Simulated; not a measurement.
Isolated molecules relaxed with PBE0-D4/def2-TZVP; ΔE leaves out vibrations. CBS: MP2 limit from def2 TZ/QZ plus the TZ coupled-cluster correction, frozen cores. DFT in def2-TZVPP. Each species was taken in one conformer, which may not be the lowest.

Reaction (formal exchange of groups at the Al–Si bond): `C[SiH](N)[AlH2]` + `CC(C)S` → `C[C](C)([AlH2])S` + `C[SiH2]N`

**Question.** Is it downhill or uphill in electronic energy at CCSD(T)/CBS, and by how much? (Best estimate.)

**Answer.** The program gave: Uphill: ΔE = +7.0 kJ/mol.

**Question.** What do these levels give: ωB97X-V, ωB97M-V, PBE0, MP2/def2-TZVPP, SCS-MP2/def2-QZVPP, HF/CBS(def2)? (Best estimate.)

**Answer.** The program gave: ωB97X-V 10.0, ωB97M-V 1.1, PBE0 19.0, MP2/def2-TZVPP -2.1, SCS-MP2/def2-QZVPP 1.1, HF/CBS(def2) 15.0 kJ/mol.

Largest T1 diagnostic among the species: 0.011.

The D4 term adds −5.9 kJ/mol with B3LYP and −3.0 kJ/mol with PBE0; it sums over pairs of atoms, weighted by their polarisabilities, and B3LYP, whose exchange is more repulsive, gets the larger term. In def2-TZVPP, CCSD(T) changes the Hartree–Fock value by −7.6 kJ/mol (the triples alone add −1.9 kJ/mol) and MP2 changes it by −18.1 kJ/mol.

B3LYP here is the variant with VWN-RPA as its local correlation; programs differ in this.

Wall-clock times of runs on species here (10 to 14 atoms): PBE0-D4/def2-TZVPP single point (4 runs), 1.8 to 5.5 s each; PBE0-D4/def2-TZVP vibrational analysis (2 runs), 93 to 96 s each. They ran on 2 to 4 threads of Arm Neoverse V1 (where recorded). Some hosts were shared, so the times are rough. The program was a development build.
